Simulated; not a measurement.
# Relative stability

The two ends of one reaction step of CH8AlAsO, closed shell (PBE0-D4/def2-TZVP).

A:

Al1  (-0.744, 0.953, 0.676)
O2  (0.507, -0.479, 0.113)
C3  (0.151, -1.865, 0.215)
H4  (-2.133, 0.260, 0.292)
H5  (-0.380, 1.132, 2.215)
H6  (0.853, -0.263, -0.762)
As7  (0.022, 2.702, -0.891)
H8  (-0.673, -2.100, -0.459)
H9  (-0.162, -2.027, 1.244)
H10  (1.024, -2.481, -0.003)
H11  (0.043, 1.725, -2.069)
H12  (1.492, 2.444, -0.573)
(Å)

B:

```tsv
atom	x (Å)	y (Å)	z (Å)
Al1	-0.9265	0.5030	0.9357
O2	0.1035	-0.8433	1.1608
C3	0.1293	-2.0791	0.5187
H4	-2.2569	0.2836	0.0828
H5	-0.7776	1.6714	1.9995
H6	0.7951	0.9572	-2.3005
As7	0.5027	1.7043	-1.0217
H8	-0.7638	-2.2591	-0.0970
H9	0.1921	-2.8881	1.2556
H10	1.0069	-2.1641	-0.1364
H11	0.0709	2.9981	-1.6693
H12	1.9242	2.1158	-0.7281
```

Program: an electronic-structure code. Basis: def2-TZVPP. Cores are frozen in the correlated methods. Filled d shells of the heavier atoms are correlated. The def2 sets are not built for correlating such inner shells, so the correlated values are less sure here. B3LYP uses VWN-RPA correlation.

Problem. Which structure is lower at CCSD(T), and by how much? (An estimate is asked for; the value comes from the calculation.)

Solution. By the calculation: B, by 3.36 kcal/mol (electronic energy, against the other). By their contacts, A is CH₈AlAsO ([CH3][OH][AlH2][AsH2]) and B is CH₈AlAsO ([CH3][O][AlH2][AsH3]).

All methods give the same order:

```
      method  E(B) − E(A) (kcal/mol)
       SPW92                   -1.02
      PBE-D4                   -2.79
     BLYP-D4                   -5.40
   r2SCAN-D4                   -3.20
      B97M-V                   -5.44
     PBE0-D4                   -2.29
    B3LYP-D4                   -4.75
  r2SCAN0-D4                   -2.56
    BHLYP-D4                   -4.51
CAM-B3LYP-D4                   -4.93
     wB97X-V                   -4.10
     wB97M-V                   -2.82
      B2PLYP                   -4.50
    PBE-QIDH                   -2.69
  RPA on PBE                   -4.19
          HF                   -5.41
         MP2                   -3.72
        CCSD                   -3.72
     CCSD(T)                   -3.36
```

The T1 diagnostic stays at or below 0.012.

Labels in which every atom is bracketed show which atoms are joined, not bond orders.

For scale, one of the runs: CCSD(T)/def2-TZVPP, 264 basis functions, launched by `dft run in.yaml --threads 8 --pin off --events-out ev --progress --plain --max-ram 19148MiB`. Hardware: 8 CPU threads of an Arm Neoverse V2, shared host. Wall time 2.2 min; peak host memory 6.4 GiB.
